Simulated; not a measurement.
Results of a calculation; reference values are marked as such.
Eu2+, configuration [Xe] 4f7.

Level of theory: scalar-relativistic Kohn-Sham, PBEsol, spin-unpolarised, spherical densities, finite nucleus; Fermi nuclear charge, rms radius 5.1115 fm (a radial shooting solver on a logarithmic mesh with Libxc functionals).

Energy parts (Ry):
total: -21677.8159
kinetic: 23219.1790
electron-nucleus: -52783.6417
Hartree: 8362.5164
exchange-correlation: -475.8696

Orbitals (lengths in bohr, moments of r in powers of bohr; r(max) is where P^2 peaks):
orbital  occ.  eigenvalue (Ry)   r(max)
1s          2        -3554.087  0.01421
2s          2        -584.4952  0.08058
2p          6        -520.9956  0.06514
3s          2        -129.3679   0.2290
3p          6        -109.6015   0.2245
3d         10        -83.14481   0.1838
4s          2        -26.45183   0.5274
4p          6        -19.94864   0.5504
4d         10        -10.88667   0.5732
4f          7         -1.18897   0.5926
5s          2         -4.28219    1.233
5p          6         -2.74073    1.403
5d          0         -0.99658    1.993
6s          0         -1.01352    3.175

The highest occupied level is 4f at -16.177 eV. For comparison, the ionisation energy in NIST's Atomic Spectra Database is 24.84 eV (semi-empirical). In exact Kohn-Sham theory the highest level is minus the ionisation energy, but local and semilocal functionals leave it too shallow, through self-interaction and a potential that decays too fast; potentials with the right tail come closer. The density falls to 0.001 e/bohr^3 at r = 3.49 bohr. Summed over all electrons, <r^2> = 40.07 bohr^2, which gives a Langevin (diamagnetic) susceptibility term of -31.7 x 10^-6 cm^3/mol.

Beside tabulated values, note that spin-unpolarised runs miss the spin-polarisation part of the exchange energy of open shells.

Run time: the run behind this took 0.13 s on one thread (processor not recorded).
